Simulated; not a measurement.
Species: At. Configuration: [Hg] 6p5 (the NIST ground configuration). Calculated with a radial shooting solver on a logarithmic mesh with Libxc functionals: scalar-relativistic Kohn-Sham, LDA (Slater exchange, Perdew-Wang correlation), spin-polarised, spherical densities, finite nucleus; open shells are filled with parallel spins first (spin-orbit coupling, left out, can overturn this in heavy ions); Fermi nuclear charge, rms radius 5.5391 fm.

Radial electron density D(r) = 4 pi r^2 rho(r):

```
   r/bohr * D(r) (the largest magnitude, 163, reaches the edge; | marks zero)
0.0008282 |   *
0.0009797 |    *
 0.001159 |     *
 0.001371 |       *
 0.001622 |         *
 0.001918 |           *
 0.002251 |             *
 0.002663 |                *
  0.00315 |                    *
 0.003727 |                        *
 0.004409 |                           *
 0.005215 |                               *
 0.006169 |                                   *
 0.007298 |                                     *
 0.008633 |                                       *
  0.01021 |                                        *
  0.01208 |                                       *
  0.01429 |                                     *
   0.0169 |                                   *
     0.02 |                                   *
  0.02365 |                                    *
  0.02798 |                                        *
  0.03284 |                                              *
  0.03884 |                                                   *
  0.04595 |                                                      *
  0.05436 |                                                     *
   0.0643 |                                                *
  0.07606 |                                           *
  0.08998 |                                           *
   0.1064 |                                               *
   0.1259 |                                                   *
   0.1489 |                                                 *
   0.1762 |                                        *
   0.2084 |                               *
   0.2465 |                             *
   0.2916 |                                 *
    0.345 |                                   *
   0.4081 |                             *
   0.4789 |                     *
   0.5665 |             *
   0.6702 |          *
   0.7928 |         *
   0.9378 |       *
    1.109 |     *
    1.312 |   *
    1.552 |  *
    1.836 | *
    2.172 |*
     2.57 |*
     3.04 |*
    3.596 *
    4.254 *
    5.032 *
    5.952 *
    6.985 *
    8.263 *
    9.775 *
```

D(r) has 4 maxima, at r = 0.00997, 0.0474, 0.131, 0.331 bohr, and minima at 0.0195, 0.0837, 0.237 bohr, inside which lie 1.86, 10.92, 30.10 electrons.

The run behind this took 0.33 s (wall time) on one thread (processor not recorded).
